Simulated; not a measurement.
Input (wB97M-V/def2-TZVPD):

Input:
```yaml
crystal:
  periodic: [false, false, false]
  atoms:
    - {symbol: Na, position_ang: [-0.00000000, -0.00000000, -0.86395243]}
    - {symbol: O, position_ang: [0.00000000, 0.00000000, 1.18793459]}
basis:
  gaussian:
    orbitals: def2-TZVPD
hamiltonian:
  xc: {name: wB97M-V}
total_charge: -1
magnetization: {spin_polarized: true, initial_magnetization: 2}
```

End of the output:

```
integrals: 0.03 GiB planned
502 factors; their error is unknown
integrals: 0.06 GiB planned
193 factors; integrals over basis functions are off by at most 3.3e-5 eV
mean field: 0.37 GiB planned
mean field evaluation 1: about -6428.2866 eV, gradient 5.9e1 eV
mean field evaluation 2: about -6428.0432 eV, gradient 9.6e1 eV
mean field evaluation 4: about -6460.4124 eV, gradient 1.2e1 eV
mean field evaluation 8: about -6461.3341 eV, gradient 3.8e-1 eV
mean field evaluation 16: about -6461.3550 eV, gradient 2.5e-3 eV
mean field evaluation 32: about -6461.3405 eV, gradient 1.8e0 eV
mean field -6461.35496358 eV, -237.4504152479 hartree, gradient 1.3e-5 eV, S^2 2.005301; 4 other end points of the search recorded, 0 dependent functions left out
reference -6461.35491974 eV, -237.4504136366 hartree; 11, 9 occupied and 64, 66 virtual orbitals, 502 factors
Total energy: -6461.35491974 eV, -237.4504136366 hartree
```
